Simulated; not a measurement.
Ru3+, configuration [Kr] 4d5 (the NIST ground configuration). All-electron calculation, non-relativistic Kohn-Sham, r2SCAN, spin-polarised, spherical densities, point nucleus; open shells are filled with parallel spins first (spin-orbit coupling, left out, can overturn this in heavy ions); meta-GGA in the generalised Kohn-Sham scheme; relativity is left out, which matters for an element this heavy. Program: a radial shooting solver on a logarithmic mesh with Libxc functionals.

Unscreened Slater integrals over Kohn-Sham orbitals (hartree). They are taken over the spin-up orbitals.

integral      value
F0(4d,4d)   0.64104
F2(4d,4d)   0.32594
F4(4d,4d)   0.21467
F0(4d,4p)   0.70741
F2(4d,4p)   0.35544
G1(4d,4p)   0.44816
G3(4d,4p)   0.27533
F0(4d,4s)   0.72668
G2(4d,4s)   0.33377
F0(4d,3d)   0.86046
F2(4d,3d)   0.16346
F4(4d,3d)  0.071152
G0(4d,3d)  0.052098
G2(4d,3d)  0.059310
G4(4d,3d)  0.044839
F0(4p,4p)   0.80025
F2(4p,4p)   0.42315
F0(4p,4s)   0.82880
G1(4p,4s)   0.56786
F0(4p,3d)    1.0356
F2(4p,3d)   0.23786
G1(4p,3d)  0.075033
G3(4p,3d)  0.072742
F0(4s,4s)   0.86105
F0(4s,3d)    1.0994
G2(4s,3d)  0.084481
F0(3d,3d)    2.3728
F2(3d,3d)    1.1770
F4(3d,3d)   0.74973

Derived for the open shells (J is the average intra-shell exchange parameter used in DFT+U). 4d: Racah B = F2/49 - 5 F4/441 = 0.004218 hartree, C = 35 F4/441 = 0.01704 hartree, C/B = 4.04, F4/F2 = 0.659, J = (F2 + F4)/14 = 0.03862 hartree.

Cost: the calculation behind this took 0.13 s (wall time) on one thread (processor not recorded).
